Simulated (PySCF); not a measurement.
**Cm⁶³⁺: ionisation energy**

Cm⁶³⁺ [Ar] 3d10 4s2 4p3 (4S) → Cm⁶⁴⁺ [Ar] 3d10 4s2 4p2 (3P), as a difference of total energies. All numbers are calculated (PySCF 2.14, the non-relativistic Hamiltonian (point nucleus), in an even-tempered Gaussian basis (17 s from 10 bohr⁻², ratio 2.5; 11 p from 14 bohr⁻², ratio 2.5; 7 d from 24 bohr⁻², ratio 2.5; 4 f from 63 bohr⁻², ratio 2.7; 4 g from 95 bohr⁻², ratio 2.7)). Correlated levels: outer shells: [Ne] frozen; virtual orbitals above 40 to 60 times the deepest correlated orbital energy dropped. The calculations carry no spin-orbit coupling.

| method | ionisation energy (eV) |
| --- | --- |
| UHF | 4224.6 |
| LDA | 4226.8 |
| PBE | 4226.3 |
| PBE0 | 4226.2 |
| r2SCAN | 4226.8 |
| revPBE | 4226.2 |
| BLYP | 4226.7 |
| MP2 (outer shells) | 4225.7 |
| SCS-MP2 (outer shells) | 4225.3 |

Spin-orbit coupling is strong in these open shells (close to jj coupling). The scalar numbers leave it out and a first-order estimate fails, so it can dominate the gap to the real levels.

The gap to the reference is mostly relativistic.

For comparison: 4317 ± 19 eV (theoretical estimate listed by NIST; NIST Atomic Spectra Database, ionization energies).
